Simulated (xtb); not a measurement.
xtb input (GFN1-xTB):

```bash
xtb mol.xyz --gfn 1 --opt tight --chrg 1 --uhf 0
```
mol.xyz:
```
5

O      1.26266590    -0.56782754     0.24651039
S     -0.15905165    -0.06174957     0.42039352
F     -0.92039015    -0.69724690    -0.75349422
F     -0.11117853     1.36670338    -0.14417350
H      1.72761739    -0.49449504    -0.61936988
```

End of the output:

```
  moments of inertia/u·Å² :        0.6080941E+02   0.6454896E+02   0.1072455E+03
rotational constants/cm⁻¹ :        0.2772208E+00   0.2611604E+00   0.1571873E+00

 * 4 selected distances

     #   Z          #   Z                                           value/Å
     1   8 O        2  16 S                                       1.4874691
     2  16 S        3   9 F                                       1.5400209
     2  16 S        4   9 F                                       1.5400209 (max)
     1   8 O        5   1 H                                       0.9824349 (min)

 * 3 distinct bonds (by element types)

   Z      Z             #   av. dist./Å        max./Å        min./Å
   1 H    8 O           1     0.9824349     0.9824349     0.9824349
   8 O   16 S           1     1.4874691     1.4874691     1.4874691
   9 F   16 S           2     1.5400209     1.5400209     1.5400209

optimized geometry written to: xtbopt.xyz

           -------------------------------------------------
          | TOTAL ENERGY              -18.578060401659 Eh   |
          | GRADIENT NORM               0.000241063604 Eh/α |
          | HOMO-LUMO GAP               6.315753459932 eV   |
           -------------------------------------------------

------------------------------------------------------------------------
------------------------------------------------------------------------
 total:
 SCF:
 ANC optimizer:
```

It need not be the lowest isomer of its formula.
